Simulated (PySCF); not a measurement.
An unknown is described by computed data only.

Formula: C6H6O2.

- Rotational structure: rotational constants A, B, C: 3.432, 2.270, 1.366 GHz [PBE0-D3(BJ)/def2-TZVP]
- Dipole: 2.43 D [PBE0/pcSseg-2]
- 1H NMR: chemical shifts (computed TMS as zero) by class: 7.06 (2 H), 7.01 (2 H), 4.72 (2 H) ppm [GIAO PBE0/pcSseg-2]
- NMR, other nuclei: isotropic shieldings of nuclei other than C and H, by class: 235 (2 O) ppm [GIAO PBE0/pcSseg-2]
- 13C NMR: chemical shifts (computed TMS as zero) by class: 153.9 (2 C), 129.2 (2 C), 122.1 (2 C) ppm [GIAO PBE0/pcSseg-2]

Electronic properties: PySCF, gas phase, density fitting. Levels stand in brackets. Geometry: PBE0-D3(BJ)/def2-TZVP, one conformer, isolated molecule. NMR values are class means; diastereotopic atoms form classes of their own.

Task: Give a SMILES that accounts for the data.

Result: Numbering: `[OH:1][c:2]1[cH:3][cH:4][cH:5][cH:6][c:7]1[OH:8]`. Its formula, C6H6O2, gives 4 degrees of unsaturation: 1 ring and 3 π bonds in the structure found (Kekulé form). 6 carbons fall into 3 classes; from least to most shielded: aromatic carbon bearing oxygen [C2/C7] (153.9 ppm, 2 C, up to 3.9 ppm apart in this geometry), aromatic CH carbon [C4/C5] (129.2 ppm, 2 C, up to 3.7 ppm apart in this geometry), aromatic CH carbon [C3/C6] (122.1 ppm, 2 C, up to 4.4 ppm apart in this geometry). Hydrogen classes from least to most shielded: 2 H on 2 aromatic CH carbons, C4/C5 (7.06 ppm), 2 H on 2 aromatic CH carbons, C3/C6 (7.01 ppm), 2 H on 2 phenol-type oxygens, O1/O8 (4.72 ppm, a mean of values up to 1.4 ppm apart in this geometry). The other shieldings belong to: 235 ppm, phenol-type oxygen [O1/O8]. The optimised geometry has point group Cs and is an asymmetric top. Structure: `OC1=CC=CC=C1O` (pyrocatechol). Computed isomers that give other values at the same levels: `CC(=O)c1ccoc1` (rotational constant A: 4.971 GHz; this holds for the one conformer computed); `Oc1cccc(O)c1` (13C chemical shifts (computed TMS as zero) by class: 170.3 (2 C), 139.7 (1 C), 111.9 (2 C), 108.7 (1 C) ppm); `CC(=O)c1ccco1` (rotational constant A: 4.911 GHz; this holds for the one conformer computed). The assignments are read from this structure; whether some other isomer fits the data as well wasn't checked.

Conformer computed: `[OH:1][c:2]1[cH:3][cH:4][cH:5][cH:6][c:7]1[OH:8]`: H–O1–C2–C3 180°, H–O8–C7–C6 0°.

Wall-clock times with 14 atoms in the input: PBE0/pcSseg-2 NMR shielding (2 runs), 57 to 69 s each; PBE0-D3(BJ)/def2-TZVP geometry optimisation (3 runs), 3.7 to 6.3 min each. They ran on one thread of various Arm Neoverse and Intel Xeon processors. The times give a sense of scale, and aren't a controlled comparison. The hosts were shared, so the times are rough.
